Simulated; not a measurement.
Starting geometry of a relaxation: Ga2(CH3)2, start arrangement: both ligands on one centre, atom Ga1.

```xyz
10

Ga     0.0000     0.0000     0.6572
Ga     0.0000     0.0000     3.0972
C      1.7147     0.0000    -0.3328
H      2.5436     0.0000     0.3751
H      1.7730    -0.8898    -0.9597
H      1.7730     0.8898    -0.9597
C     -1.7147     0.0000    -0.3328
H     -1.5161     0.0000    -1.4046
H     -2.2867    -0.8898    -0.0699
H     -2.2867     0.8898    -0.0699
```
Charge 0, spin multiplicity 1.

The numbers are results of PBE0-D3(BJ)/def2-TZVP, restricted, not measurements.

After 7 energy evaluations the energy has fallen by 5.99 kcal/mol and the network of the start is kept, and the end is three-dimensional, 9 bonds (2 C with 4 neighbours, 1 Ga with 1 neighbour, 1 Ga with 3 neighbours). The end point (Cs): probably a shallow saddle point (49i cm⁻¹; another run reaches a lower structure with the same bonds). The lowest imaginary mode moves mainly H10, H9, H8. The symmetry of the start probably held the run here.
Pushed off the saddle, the structure relaxes by a further 0.09 kcal/mol and now the bonds are those of the previous point: three-dimensional, 9 bonds (2 C with 4 neighbours, 1 Ga with 1 neighbour, 1 Ga with 3 neighbours) (now against before: another conformation, Ga–Ga–C–H torsions 10/110/133° against 0/59/122/180°). The end point (C2): minimum.

Final geometry:
Bond lengths (Å): Ga1–Ga2 2.703, Ga1–C3 2.002, Ga1–C7 2.002, C3–H4 1.091, C3–H5 1.094, C3–H6 1.096, C7–H8 1.094, C7–H9 1.096, C7–H10 1.091; angles (°): Ga2–Ga1–C3 124.9, Ga2–Ga1–C7 124.9, C3–Ga1–C7 110.2, Ga1–C3–H4 114.3, Ga1–C3–H5 110.2, Ga1–C3–H6 108.5, H4–C3–H5 108.8, H4–C3–H6 108.0, H5–C3–H6 106.9, Ga1–C7–H8 110.1, Ga1–C7–H9 108.5, Ga1–C7–H10 114.3, H8–C7–H9 106.8, H8–C7–H10 108.8, H9–C7–H10 108.0.

Bonds are judged by distance (1.2 times the sum of covalent radii, 1.32 for bridging hydrogen, 1.5 where pieces are held stiffly; atoms across a flat four-ring of two O, N, S or halogen bridges, and doubly bridged s-block atoms, are not joined).
